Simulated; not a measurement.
Reactions of B3H3O (`BB1BO1`).

Program: an electronic-structure code. Geometries: PBE0-D4/def2-TZVP. ΔE: electronic, gas phase. CCSD(T)/CBS adds triple-zeta CCSD(T) − MP2 to the extrapolated MP2 energy (def2 sets, frozen cores). This one scheme is used for every species. Functionals use def2-TZVPP. Scalar relativity is left out up to krypton. Each species was taken in one conformer, which may not be the lowest.

| reaction | HF/CBS(def2) (kJ/mol) | CCSD/CBS(def2) (kJ/mol) | r2SCAN-D4 (kJ/mol) | CCSD(T)/CBS(def2) (kJ/mol) |
| --- | --- | --- | --- | --- |
| `BB1BO1` + H₂O → `BO` + `B1BO1` | -153 | -139 | -132 | -139 |
| `BB1BO1` + `FBBF` → `B1BO1` + `BB(F)BF` | 24 | 24 | 31 | 25 |
| `BB1BO1` + `NCS` → `BSCN` + `B1BO1` | -98 | -103 | -100 | -106 |
| `BB1BO1` + `N=CO` → `BN=CO` + `B1BO1` | -99 | -101 | -103 | -103 |
| `BB1BO1` + `C=C([SiH3])S` → `BSC(=C)[SiH3]` + `B1BO1` | -95 | -103 | -98 | -107 |
| `BB1BO1` + `OCO` → `BOCO` + `B1BO1` | -147 | -137 | -127 | -138 |
| `BB1BO1` + `C[NH][ZnH]` → `B[N](C)[ZnH]` + `B1BO1` | -158 | -160 | -152 | -163 |

Largest T1 diagnostic: 0.017, for `BB1BO1`.

Wall times of runs on species here: PBE0-D4/def2-TZVP vibrational analysis (13 runs), 0.8 s to 2.9 min each. They ran on 2 threads of various Arm Neoverse and Intel Xeon processors (where recorded). Some shared hosts; development build.
